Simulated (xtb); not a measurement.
xtb input (GFN2-xTB):

```bash
xtb mol.xyz --gfn 2 --ohess tight --chrg 0 --uhf 1
```
mol.xyz:
```
8

Br     2.12112839    -1.06567482    -0.28412170
C      0.36434132    -0.36905556    -0.12306685
C      0.14160015     0.90375602     0.32383463
Se    -1.67395963     1.34849720     0.45214641
C     -1.97419686    -0.41387181    -0.25503641
C     -0.80815276    -1.08524020    -0.48735403
H     -2.94975339    -0.74614547    -0.47690216
H     -0.74262839    -2.03782935    -0.87427162
```

End of the output:

```
optimized geometry written to: xtbopt.xyz

           -------------------------------------------------
          | TOTAL ENERGY              -16.701832719718 Eh   |
          | TOTAL ENTHALPY            -16.653744252261 Eh   |
          | TOTAL FREE ENERGY         -16.692949247803 Eh   |
          | GRADIENT NORM               0.000230943988 Eh/α |
          | HOMO-LUMO GAP               3.164297867414 eV   |
           -------------------------------------------------

------------------------------------------------------------------------
------------------------------------------------------------------------
 total:
 SCF:
 ANC optimizer:
 analytical hessian:
```
